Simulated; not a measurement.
Basis-set extrapolation for C3H10B2 (`BCB(C)C`) (PBE0-D4/def2-TZVP geometry, frozen core). Multiplicity 1, RHF reference.

|  | def2-TZVPP | def2-QZVPP |
| --- | --- | --- |
| HF | -168.857081 | -168.865292 |
| MP2 correlation | -0.734463 | -0.779916 |
| CCSD(T) correlation | -0.826123 | not run |

Energies in hartree. Use E(X) = E(∞) + A·exp(−7.88·√X) for Hartree–Fock and E(X) = E(∞) + B·X^(−2.97) for correlation, with X = 3 and 4, and add CCSD(T) minus MP2 of the smaller set to the MP2 limit.

**Question.** What is the CCSD(T) energy at the basis-set limit?

**Answer.** HF limit: -168.865292 + (-0.008211) × 0.13774 = -168.86642. MP2 limit: -0.779916 + (-0.045453) × 0.74074 = -0.81358. Higher-order term: -0.826123 − (-0.734463) = -0.09166. Total: -169.77166 hartree, 2.41 eV below CCSD(T)/def2-TZVPP.

Wall-clock times of runs on this molecule (15 atoms): PBE0-D4/def2-TZVPP single point, 3.4 s; CCSD(T)/def2-TZVPP single point, 15 min. They ran on 4 threads of Arm Neoverse V1. The hosts were shared, so the times are rough. The program was a development build.
